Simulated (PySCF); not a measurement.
Radial density of Bh⁸⁵⁺ (bohrium, charge +85)

UHF, [Ar] 3d4, high-spin 5D determinant. Calculation: PySCF 2.14, in an uncontracted even-tempered set (16 s from 33 bohr⁻², ratio 2.5; 13 p from 43 bohr⁻², ratio 2.5; 7 d from 43 bohr⁻², ratio 2.5; 4 f from 150 bohr⁻², ratio 2.7; 3 g from 230 bohr⁻², ratio 2.7); scalar relativity by spin-free X2C-1e.

| r (bohr) | 4πr²ρ (e/bohr) | 4πr²(ρα − ρβ) |
| --- | --- | --- |
| 0.0148 | 138.2 | 0.2025 |
| 0.0249 | 191.8 | 1.9017 |
| 0.0419 | 180.7 | 11.5928 |
| 0.0705 | 110.0 | 34.8819 |
| 0.119 | 115.6 | 32.3254 |
| 0.199 | 15.39 | 4.1190 |
| 0.335 | 0.1020 | 0.0333 |

Densities and radii are taken from the X2C orbitals without a picture-change correction, which distorts them close to the nucleus.

Spin-orbit coupling is strong in this species (close to jj coupling), so the high-spin LS determinant is a model state, not a physical level.
